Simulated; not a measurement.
Relaxation path of Hf(OH)3 (intended: SMILES [OH][Hf]([OH])[OH]) (torsions set: O2-Hf1-O4-H5 = 90 deg, O4-Hf1-O2-H3 = 60 deg). Level of theory: PBE0/def2-TZVP with def2 ECPs, unrestricted.

SMILES: [OH][Hf]([OH])[OH]
```xyz
7

Hf    -0.0672    -0.0848     0.1697
O      1.4166    -0.1642    -0.9537
H      1.6558    -1.0157    -1.3398
O     -0.5709    -0.8775     1.7734
H     -0.3421    -0.4433     2.6031
O     -1.1895     1.1135    -0.7014
H     -0.9028     1.4719    -1.5512
```
Charge 0, spin multiplicity 2.

Energy above the end point at the optimiser's evaluations (trial steps that it rejected included):

(evaluation, kcal/mol): (1, 25.15); (2, 9.16); (3, 6.70); (4, 2.82); (5, 0.27); (6, 0.01); (7, 0.00); (8, 0.00); (9, 0.00); (10, 0.00); (11, 0.00)

Distances along the way (Å):

```json
[
 {"evaluation": "1", "Hf1–H7": "2.47"},
 {"evaluation": "3", "Hf1–H7": "2.60"},
 {"evaluation": "5", "Hf1–H7": "2.80"},
 {"evaluation": "7", "Hf1–H7": "2.86"},
 {"evaluation": "9", "Hf1–H7": "2.87"},
 {"evaluation": "11", "Hf1–H7": "2.87"}
]
```

Outcome: no bond is made or broken; minimum (C3h). H7 stays on O6 throughout, and the non-bonded Hf1–H7 distance grows mainly because the Hf–O–H angles, all strongly bent at the start, open to nearly linear. Spin–orbit coupling is left out, which matters for heavy atoms. The multiplicity was held at 2; other spin states were not compared, and one may lie lower. <S²> = 0.75.
